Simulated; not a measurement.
Results of a calculation; reference values are marked as such.
All-electron atom: No3+ in [Xe] 4f14 5d10 5f13.25 6s1.75 6p6 (fractional occupations, a model configuration). Code: a radial shooting solver on a logarithmic mesh with Libxc functionals. Model: scalar-relativistic Kohn-Sham, r2SCAN, spin-unpolarised, spherical densities, finite nucleus; meta-GGA in the generalised Kohn-Sham scheme; Fermi nuclear charge, rms radius 5.9 fm (estimated from 0.836 A^(1/3) + 0.57 fm).

Radial electron density D(r) = 4 pi r^2 rho(r):

```
   r/bohr * D(r) (the largest magnitude, 205, reaches the edge; | marks zero)
  0.00272 |                           *
 0.003716 |                                 *
 0.005076 |                                      *
 0.006935 |                                        *
 0.009474 |                                      *
  0.01294 |                                   *
  0.01768 |                                    *
  0.02416 |                                             *
    0.033 |                                                      *
  0.04509 |                                                   *
  0.06159 |                                           *
  0.08415 |                                                 *
    0.115 |                                                    *
    0.157 |                                     *
   0.2146 |                                      *
   0.2931 |                                    *
   0.3972 |                  *
   0.5427 |              *
   0.7414 |           *
    1.013 |      *
    1.384 |   *
     1.89 |*
    2.583 *
    3.528 *
     4.82 *
```

D(r) has 5 maxima, at r = 0.00682, 0.0363, 0.104, 0.248, 0.569 bohr, and minima at 0.0146, 0.0641, 0.178, 0.497 bohr, inside which lie 1.81, 10.69, 30.25, 63.19 electrons.

Time and hardware: the run behind this took 0.18 s of wall time on one thread (processor not recorded).
